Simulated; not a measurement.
C₃H₆BN, SMILES `BC1CC=N1`. Total charge 0; spin multiplicity 1.

Z-matrix (Å, degrees):
```
C
C 1 1.592
B 1 1.536 2 100.0
N 1 1.483 2 88.0 3 -120.3
H 1 1.091 2 113.3 3 125.7
C 2 1.493 1 79.9 3 119.3
H 2 1.090 1 113.6 3 -125.1
H 2 1.096 1 118.6 3 4.7
H 3 1.197 1 118.6 2 90.1
H 3 1.196 1 120.5 2 -81.8
H 6 1.089 2 132.7 1 -177.4
```

Task: List the harmonic frequencies (cm⁻¹, unscaled) at PBE0-D4/def2-TZVP. (Estimate.)

Result: Computed: 125, 237, 369, 442, 739, 752, 834, 888, 903, 967, 989, 1046, 1082, 1100, 1172, 1215, 1219, 1305, 1317, 1444, 1677, 2582, 2670, 3054, 3107, 3134, 3146.

Task: Is this a minimum?

Result: Yes, all 27 modes are real.

Task: Give the ideal-gas thermochemistry at 298.15 K and 1 bar (rigid rotor, harmonic oscillator; point group C1, symmetry number 1).

Result: Zero-point energy 224.4 kJ/mol; H(298) − E = 240.6 kJ/mol; entropy 299.4 J/(mol·K), of which translation 161.3, rotation 103.2, vibration 34.9; G(298) − E = 151.4 kJ/mol.

Task: And at 400, 500, 600, 800 and 1000 K?

Result: 
```tsv
T (K)	H − E (kJ/mol)	S (J/mol/K)	G − E (kJ/mol)
400	250.7	328.1	119.4
500	262.8	355.2	85.3
600	277.0	380.9	48.4
800	309.7	427.7	-32.5
1000	346.8	469.0	-122.3
```

Wall-clock times of runs on this molecule (11 atoms): PBE0-D4/def2-TZVP relaxation, 25 s; PBE0-D4/def2-TZVP vibrational analysis, 2 min. They ran on 4 threads (processor not recorded). The program was a development build.
